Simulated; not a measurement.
Fractional charge and spin in the 6d shell of protactinium: the spin-up occupation runs from 0 to 1 and the spin-down occupation from 0 to 1; the fullest corner is Pa+, [Rn] 5f(up 1, down 1) 6d(up 1, down 1). Method: scalar-relativistic Kohn-Sham, PBE, spin-polarised, spherical densities, finite nucleus; Fermi nuclear charge, rms radius of each element as measured or else 0.836 A^(1/3) + 0.57 fm; computed with a radial shooting solver on a logarithmic mesh with Libxc functionals. Energy (eV) minus the two flat planes that join the four corners (they meet along the diagonal where the two added fractions sum to one electron); zero is where a piecewise linear energy would lie.

down \ up       0    0.25     0.5    0.75       1
0           0.000  -0.720  -0.954  -0.710   0.000
0.25       -0.720  -0.908  -0.623   0.125  -0.625
0.5        -0.954  -0.623   0.165  -0.547  -0.825
0.75       -0.710   0.125  -0.547  -0.787  -0.611
1           0.000  -0.625  -0.825  -0.611   0.000

Corners above the fullest one (they belong to Pa2+ and the next ion): (up 1, down 0) 10.259 eV, (up 0, down 1) 10.259 eV, (up 0, down 0) 28.313 eV. With half an added electron in each spin the energy lies 0.165 eV from the planes, and with half an added electron in spin up alone -0.954 eV. The planes are only a guide here: the flat-plane condition holds for ground states with one frontier orbital, while this shell is degenerate and averaged over m.

Time and hardware: 15 timed runs behind this needed 0.43 to 5.5 s of wall time each (median 0.44 s), on one thread (processor not recorded).
